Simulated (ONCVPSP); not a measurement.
# Building the ONCV potential for Bk (PBE, scalar-relativistic).

Bk, optimised norm-conserving Vanderbilt (ONCV), made with ONCVPSP 4.0.1 (PBE, scalar-relativistic). Core [Xe] 4f14 5d10, reference 5f9 6s2 6p6 7s1 7p1. Waves: 6s+7s: rc 2.55 bohr, ncon 3, nbas 7, qcut 4.9 1/bohr, 3 projectors, debl 2.6 Ha; 6p+7p: rc 2.80 bohr, ncon 4, nbas 7, qcut 6.3 1/bohr, 2 projectors; d scattering state at 0.06 Ha: rc 2.15 bohr, ncon 3, nbas 8, qcut 4 1/bohr, 1 projector; 5f: rc 1.45 bohr, ncon 4, nbas 9, qcut 13.1 1/bohr, 2 projectors, debl 2.5 Ha. Local part: polynomial inside 1.40 bohr (lpopt 5, dvloc0 0 Ha). Core correction: Teter function, fcfact 5.75, rcfact 1.4.

In the d channel the program set the typed energies aside and used 0.050 Ha.

Results:

```
Cutoffs needed             : 60 Ha and 68 Ha (the cutoffs (Ha) at which the residual kinetic energy of the hardest occupied pseudo-wave falls to 1 and 0.1 mHa per electron)
Ghost test                 : no bound ghost flagged; GHOST(+) flagged for s at 59.4 eV, p at 75.5 eV
Largest excitation error   : -10 meV (all-electron minus pseudo) for 5f9 6s2 6p6 6d1 7s0 7p0, out of 4 test configurations
rms error of d²Exc/dni dnj : 3.96 mHa without and 1.67 mHa with the model core
```

Generation and tests took about 6 s on one core of a shared server CPU.
